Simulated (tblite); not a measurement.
Isomers of C3H13OPSi2. Computed values, GFN2-xTB/tblite, gas phase, harmonic and unscaled. Against measured fundamentals such values can be off by several per cent, at times by over 20. Modes of hydrogen on phosphorus and silicon can be 10 to 20 % off. One conformer each.

Electronic energies: GFN2-xTB at the same geometries; isomer energies are rough at this level and their order can be wrong.

```
                SMILES  electronic energy, lowest = 0 (kJ/mol)
CC(C)[SiH2][Si@@H](O)P                                   190.7
CC(C)[Si@@H](P)O[SiH3]                                     0.0
   CCC[Si@H](P)O[SiH3]                                     1.9
```

Q: How do GFN2-xTB zero-point energies change the relative energies?

A: 
```csv
SMILES,ZPE (kJ/mol),of it from modes above 1550 cm⁻¹,electronic (kJ/mol),"with ZPE, lowest = 0 (kJ/mol)",lowest mode (cm⁻¹),rings
CC(C)[Si@@H](P)O[SiH3],386.9,207.6,0.0,0.0,7,0
CCC[Si@H](P)O[SiH3],387.1,207.2,1.9,2.1,14,0
CC(C)[SiH2][Si@@H](O)P,391.3,214.4,190.7,195.1,4i,0
```

The zero-point energies span 4.4 kJ/mol, from `CC(C)[Si@@H](P)O[SiH3]` to `CC(C)[SiH2][Si@@H](O)P`. Slightly imaginary modes are left out of the zero-point energy: `CC(C)[SiH2][Si@@H](O)P` 3.8i cm⁻¹. The order is unchanged.

Time and hardware: 3 timed runs behind this (GFN2-xTB harmonic vibrations; inputs of 20 atoms) needed 2.9 to 3.6 s of wall time each, on one thread of AMD EPYC or Intel Xeon at 2.5 GHz. The hosts were shared, so the times are rough.
